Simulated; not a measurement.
Relaxation of F5OSi2 (intended: SMILES F[Si](F)O[Si](F)(F)F; positions of Si2 and F7 exchanged). Method: PBE0/def2-TZVP, unrestricted.

Input:
```yaml
crystal:
  periodic: [false, false, false]
  atoms:
    - { symbol: F, position_ang: [2.2421, -1.0947, 0.6078] }
    - { symbol: Si, position_ang: [-1.8358, -1.2846, 0.6808] }
    - { symbol: F, position_ang: [2.3014, 1.1692, -0.387] }
    - { symbol: O, position_ang: [0.1277, -0.2614, -0.6596] }
    - { symbol: Si, position_ang: [-1.2378, 0.0482, 0.0975] }
    - { symbol: F, position_ang: [-1.0854, 1.0694, 1.2828] }
    - { symbol: F, position_ang: [1.7365, -0.2934, -0.6758] }
    - { symbol: F, position_ang: [-2.2486, 0.6473, -0.9464] }
basis:
  gaussian: { orbitals: def2-TZVP }
hamiltonian:
  xc: pbe0
magnetization:
  spin_polarized: true
  initial_magnetization: 1
relax:
  f_tol: 0.004
  max_steps: 150
  escape_saddle: false
```

Output:

```
[...]
the calculation of the forces begins
reference -31373.25438170 eV, -1152.9458329719 hartree; 41, 40 occupied and 219, 220 virtual orbitals, 1467 factors
relax step 145: F+E_penalty+E_count = -31373.25435381 eV  Δ(F+E_penalty+E_count) = -1.170e-4 eV  max|allowed force component| = 2.722e-1 eV/Å  Δτ_max = 0.0764 Å  (48 SCF iters, accepted)
these checks for a lower state are left out or cut short: starts, cluster_reference, orbital_swaps, neighbouring_geometries, increment
integrals: 0.21 GiB planned
1467 factors; their error is unknown
mean field: 2.55 GiB planned
mean field evaluation 1376: about -31373.2567 eV, gradient 2.1e-1 eV
mean field -31373.25686347 eV, -1152.9459241753 hartree, gradient 1.7e-5 eV, S^2 0.751745; 0 other end points of the search recorded, 0 dependent functions left out
the calculation of the forces begins
reference -31373.25689144 eV, -1152.9459252032 hartree; 41, 40 occupied and 219, 220 virtual orbitals, 1467 factors
relax step 146: F+E_penalty+E_count = -31373.25686347 eV  Δ(F+E_penalty+E_count) = -2.510e-3 eV  max|allowed force component| = 1.341e-1 eV/Å  Δτ_max = 0.0476 Å  (46 SCF iters, accepted)
these checks for a lower state are left out or cut short: starts, cluster_reference, orbital_swaps, neighbouring_geometries, increment
integrals: 0.21 GiB planned
1467 factors; their error is unknown
mean field: 2.55 GiB planned
mean field -31373.25786862 eV, -1152.9459611140 hartree, gradient 2.5e-5 eV, S^2 0.751694; 0 other end points of the search recorded, 0 dependent functions left out
the calculation of the forces begins
reference -31373.25789675 eV, -1152.9459621477 hartree; 41, 40 occupied and 219, 220 virtual orbitals, 1467 factors
relax step 147: F+E_penalty+E_count = -31373.25786862 eV  Δ(F+E_penalty+E_count) = -1.005e-3 eV  max|allowed force component| = 7.798e-2 eV/Å  Δτ_max = 0.0643 Å  (48 SCF iters, accepted)
these checks for a lower state are left out or cut short: starts, cluster_reference, orbital_swaps, neighbouring_geometries, increment
integrals: 0.21 GiB planned
1467 factors; their error is unknown
mean field: 2.55 GiB planned
mean field -31373.25899337 eV, -1152.9460024476 hartree, gradient 2.4e-5 eV, S^2 0.751684; 0 other end points of the search recorded, 0 dependent functions left out
the calculation of the forces begins
reference -31373.25902162 eV, -1152.9460034857 hartree; 41, 40 occupied and 219, 220 virtual orbitals, 1467 factors
relax step 148: F+E_penalty+E_count = -31373.25899337 eV  Δ(F+E_penalty+E_count) = -1.125e-3 eV  max|allowed force component| = 3.474e-2 eV/Å  Δτ_max = 0.0611 Å  (46 SCF iters, accepted)
these checks for a lower state are left out or cut short: starts, cluster_reference, orbital_swaps, neighbouring_geometries, increment
integrals: 0.21 GiB planned
1467 factors; their error is unknown
mean field: 2.55 GiB planned
mean field -31373.25580117 eV, -1152.9458851364 hartree, gradient 1.9e-5 eV, S^2 0.751652; 0 other end points of the search recorded, 0 dependent functions left out
the calculation of the forces begins
reference -31373.25582964 eV, -1152.9458861827 hartree; 41, 40 occupied and 219, 220 virtual orbitals, 1467 factors
relax step 149: F+E_penalty+E_count = -31373.25580117 eV  Δ(F+E_penalty+E_count) = +3.192e-3 eV  max|allowed force component| = 2.950e-1 eV/Å  Δτ_max = 0.1459 Å  (53 SCF iters, rejected (line search))
these checks for a lower state are left out or cut short: starts, cluster_reference, orbital_swaps, neighbouring_geometries, increment
integrals: 0.21 GiB planned
1467 factors; their error is unknown
mean field: 2.55 GiB planned
mean field evaluation 1408: about -31373.2593 eV, gradient 1.7e-5 eV
mean field -31373.25929569 eV, -1152.9460135577 hartree, gradient 1.7e-5 eV, S^2 0.751680; 0 other end points of the search recorded, 0 dependent functions left out
the calculation of the forces begins
reference -31373.25932399 eV, -1152.9460145975 hartree; 41, 40 occupied and 219, 220 virtual orbitals, 1467 factors
relax step 150: F+E_penalty+E_count = -31373.25929569 eV  Δ(F+E_penalty+E_count) = -3.023e-4 eV  max|allowed force component| = 2.611e-2 eV/Å  Δτ_max = 0.0220 Å  (46 SCF iters, accepted)
Unfinished report: …
this run last wrote the structure of step 150 to last_step.txt
Error: geometry relaxation did not converge after 150 steps: max|allowed force component| = 2.61e-2 eV/Å (threshold 4.0e-3). Raise `relax.max_steps` over both its present limit and 150, loosen `relax.f_tol`, or start from a geometry closer to equilibrium. Where this run's directory can be resumed (`checkpoint.write`), a resume goes on for up to `relax.max_steps` more
```

The run did not converge; its last values are not results. Cause: geometry relaxation did not converge after 150 steps: max|allowed force component| = 2.61e-2 eV/Å (threshold 4.0e-3). Raise `relax.max_steps` over both its present limit and 150, loosen `relax.f_tol`, or start from a geometry closer to equilibrium. Where ….
